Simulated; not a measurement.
Mt I, 109 electrons, occupied as [Hg] 5f14 6p5 6d8 7s2 (a chosen configuration; the ground configuration is not known).

Method: Dirac Kohn-Sham, PBE, spin-unpolarised, spherical densities, point nucleus; open shells fill j = l - 1/2 first; computed with a radial shooting solver on a logarithmic mesh with Libxc functionals.

Energy parts (hartree):
| part | energy |
|---|---|
| total | -44066.4176 |
| kinetic | 62242.1717 |
| electron-nucleus | -121475.8855 |
| Hartree | 15834.4210 |
| exchange-correlation | -667.1247 |

Orbitals (lengths in bohr, moments of r in powers of bohr; r(90%) holds 90 % of the orbital's charge):
orbital  occ.  eigenvalue (hartree)       <r^4>  r(90%)      <r>   <1/r>  small-component weight
1s1/2       2             -6575.869   7.271e-08  0.0195  0.01026   178.2                1.95e-01
2s1/2       2             -1318.478   8.913e-06  0.0681  0.04220   47.15                4.76e-02
2p1/2       2             -1275.910   4.789e-06  0.0578  0.03314   46.77                4.77e-02
2p3/2       4             -932.7612  0.00001329  0.0751  0.04605   27.82                3.67e-02
3s1/2       2             -350.1231   0.0003210   0.166   0.1116   16.53                1.66e-02
3p1/2       2             -331.2539   0.0002637   0.159   0.1037   16.35                1.66e-02
3p3/2       4             -248.7619   0.0005506   0.190   0.1268   11.29                1.33e-02
3d3/2       4             -221.9119   0.0003333   0.169   0.1082   11.20                1.32e-02
3d5/2       6             -207.4115   0.0004028   0.177   0.1145   10.41                1.25e-02
4s1/2       2             -98.25827    0.006083   0.344   0.2399   7.020                6.42e-03
4p1/2       2             -89.45538    0.005959   0.343   0.2362   6.874                6.30e-03
4p3/2       4             -66.21881     0.01126   0.402   0.2786   5.157                5.04e-03
4d3/2       4             -53.27490     0.01079   0.399   0.2704   4.989                4.81e-03
4d5/2       6             -49.43546     0.01260   0.415   0.2818   4.710                4.55e-03
4f5/2       6             -32.41798     0.01060   0.399   0.2616   4.491                4.19e-03
4f7/2       8             -31.30195     0.01140   0.406   0.2669   4.387                4.08e-03
5s1/2       2             -24.64913     0.09080   0.673   0.4778   3.220                2.38e-03
5p1/2       2             -20.85695      0.1014   0.693   0.4882   3.093                2.26e-03
5p3/2       4             -14.36873      0.1920   0.812   0.5732   2.429                1.75e-03
5d3/2       4              -9.05852      0.2636   0.882   0.6109   2.221                1.51e-03
5d5/2       6              -8.13122      0.3121   0.920   0.6371   2.106                1.41e-03
6s1/2       2              -4.17679       1.732    1.41   0.9967   1.401                6.69e-04
6p1/2       2              -2.89169       2.450    1.54    1.077   1.277                5.71e-04
5f5/2       6              -1.97160      0.8207    1.17   0.7664   1.703                9.70e-04
5f7/2       8              -1.79059      0.9152    1.20   0.7857   1.657                9.29e-04
6p3/2       3              -1.64338       5.718    1.90    1.323  0.9894                3.81e-04
7s1/2       2              -0.30816       102.0    3.91    2.654  0.4830                9.03e-05
6d3/2       4              -0.28828       30.20    2.84    1.855  0.7025                1.93e-04
6d5/2       4              -0.20348       46.58    3.15    2.029  0.6422                1.62e-04

The highest occupied level is 6d5/2 at -5.537 eV. The density falls to 0.001 e/bohr^3 at r = 4.51 bohr.

The run behind this took 0.26 s of wall time on one thread (processor not recorded).
